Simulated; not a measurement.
Values are calculated unless marked as measured or tabulated.
The mean radii <r> (bohr) of the occupied orbitals of an atom or ion are listed with their occupations. Level of theory: scalar-relativistic Kohn-Sham, r2SCAN, spin-polarised, spherical densities, finite nucleus; meta-GGA in the generalised Kohn-Sham scheme; Fermi nuclear charge, rms radius of each element as measured or else 0.836 A^(1/3) + 0.57 fm (a radial shooting solver on a logarithmic mesh with Libxc functionals).

| orbital | occ. | <r> |
|---|---|---|
| 1s down | 1 | 0.01200 |
| 1s up | 1 | 0.01200 |
| 2s up | 1 | 0.05031 |
| 2s down | 1 | 0.05031 |
| 2p up | 3 | 0.04811 |
| 2p down | 3 | 0.04811 |
| 3s up | 1 | 0.1301 |
| 3s down | 1 | 0.1300 |
| 3p up | 3 | 0.1363 |
| 3p down | 3 | 0.1363 |
| 3d up | 5 | 0.1247 |
| 3d down | 5 | 0.1247 |
| 4s up | 1 | 0.2793 |
| 4s down | 1 | 0.2793 |
| 4p up | 3 | 0.3043 |
| 4p down | 3 | 0.3043 |
| 4d up | 5 | 0.3147 |
| 4d down | 5 | 0.3147 |
| 4f up | 7 | 0.3047 |
| 4f down | 7 | 0.3047 |
| 5s up | 1 | 0.5691 |
| 5s down | 1 | 0.5685 |
| 5p up | 3 | 0.6448 |
| 5p down | 3 | 0.6440 |
| 5d up | 5 | 0.7443 |
| 5d down | 5 | 0.7438 |
| 6s up | 1 | 1.255 |
| 6s down | 1 | 1.261 |
| 6p up | 3 | 1.585 |
| 6p down | 3 | 1.597 |
| 5f up | 7 | 1.097 |
| 5f down | 5 | 1.113 |

Name the element and its charge. Open shells, if any, are filled with parallel spins first.

Answer. Z = 100, fermium, charge +2: Fm2+ in [Rn] 5f12. The 1s radius gives Z: for a bare nucleus <r> = (2 gamma + 1)/(2Z) with gamma = sqrt(1 - (Z/c)^2), 0.01184 bohr for Z = 100, and screening makes it slightly larger (0.01200 here). The occupations add up to 98, and the charge is Z minus that.

Timing: the run behind this took 0.36 s (wall time) on one thread (processor not recorded).
